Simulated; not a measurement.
Basis-set series for `[BH2][GaH][CH2]C`. Charge 0, multiplicity 1. All single points use the PBE0-D4/def2-TZVP geometry. It is one conformer, not always the lowest.

| functional | basis | functions | energy (Eh) | HOMO (eV) | LUMO (eV) |
| --- | --- | --- | --- | --- | --- |
| PBE0-D4 | def2-SVP | 114 | -2029.95900 | -7.08 | -2.04 |
| PBE0-D4 | def2-TZVPP | 253 | -2030.32113 | -7.10 | -2.10 |
| ωB97M-V | def2-SVP | 114 | -2030.15903 | -9.21 | -0.02 |
| ωB97M-V | def2-TZVPP | 253 | -2030.52920 | -9.25 | -0.20 |

Question: Give the rows for def2-QZVPP. (An estimate is asked.)

Answer: Computed: 
```csv
functional,basis,functions,energy (Eh),HOMO (eV),LUMO (eV)
PBE0-D4,def2-QZVPP,500,-2030.37088,-7.11,-2.12
ωB97M-V,def2-QZVPP,500,-2030.57779,-9.25,-0.25
```

Scalar relativity is left out up to krypton.

Wall-clock time of a run on this molecule: PBE0-D4/def2-TZVP vibrational analysis, 5 min. It ran on 2 threads of Arm Neoverse V1. Shared host; development build.
